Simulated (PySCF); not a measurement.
Constitutional and geometric isomers with formula C2H6OSi. Gas-phase values, no solvent. One relaxed conformer stands for each flexible species; it need not be the lowest. Strings in code marks are SMILES.

Computed with B3LYP-D3(BJ)/def2-TZVP (PySCF 2.14.0). All candidates: neutral, multiplicity 1. B3LYP has the VWN-RPA correlation part, as in Gaussian. Delta-SCF ions had no search for a lower state. Excitations are Tamm–Dancoff values on a coarser integration grid. The basis has no diffuse functions, so Rydberg states are missing or too high.

S1 excitation (TDA): 5.16 eV
HOMO–LUMO gap: 4.59 eV
vertical ionisation energy (Delta-SCF): 7.76 eV

Task: Name which member has these values.
A. `COC=[SiH2]` (C–O–C–Si torsion 0°)
B. `CC(O)=[SiH2]` (Si–C–O–H torsion 17°)
C. `O[SiH]1CC1` (H–O–Si–C torsion 31°)
D. `C=C(O)[SiH3]` (Si–C–O–H torsion 0°)

Result: A, `COC=[SiH2]` (C–O–C–Si torsion 0°). The others give `CC(O)=[SiH2]` (Si–C–O–H torsion 17°): 4.52 eV, 3.89 eV, 7.74 eV; `O[SiH]1CC1` (H–O–Si–C torsion 31°): 5.71 eV, 6.77 eV, 8.98 eV; `C=C(O)[SiH3]` (Si–C–O–H torsion 0°): 5.44 eV, 6.46 eV, 9.12 eV
